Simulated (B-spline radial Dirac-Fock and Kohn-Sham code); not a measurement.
## Conversion-electron coefficients: Ra, 36.3 keV

Z = 88 (radium), transition energy 36.3 keV. Level of theory: a Dirac-Hartree-Slater potential of the neutral atom with a Latter tail (no hole, which puts coefficients of high multipoles low close above an edge), finite nucleus with surface currents; a radial B-spline solver. The K shell is not open to conversion at this energy. Subshells that would emit electrons below 1 keV are left out.

```
subshell  electron energy (keV)       E2     E3        M1        M2        M4
      L1                  17.06     13.9    587      41.6      2170    493000
      L2                  17.82      472  30700      4.75       134     29400
      L3                  20.86      457  28700     0.318      1070  1.15e+07
      M1                  31.48     3.77    229      9.87       603    373000
      M2                  31.81      123  10400      1.24      45.2     26600
      M3                  32.51      125   9190    0.0822       309  5.11e+06
      M4                  33.05     1.91    910   0.00937      5.45     74600
      M5                  33.20     1.37   1470   0.00506     0.301    967000
      N1                  35.09     1.07   70.3      2.65       168    126000
      N2                  35.24     32.8   2940     0.329      12.7      9070
      N3                  35.42     33.1   2530    0.0215      82.9  1.51e+06
      N4                  35.66    0.537    269   0.00264      1.62     24400
      N5                  35.70    0.368    437   0.00140    0.0871    298000
      N6                  36.00  0.00710  0.729  4.00e-05   0.00198       617
      N7                  36.00  0.00797  0.473  3.27e-05  0.000833       441
   total                            1280  90100      61.7      4680  2.11e+07
```

Question: For a pure E3 transition, what fraction of decays emits a photon?

Answer: 1/(1 + α) = 1.11e-05 with the total α = 90100; the total includes the outer subshells that are not listed.

Values without a named source are computed, but for edge energies of neutral atoms, which are taken from tables.
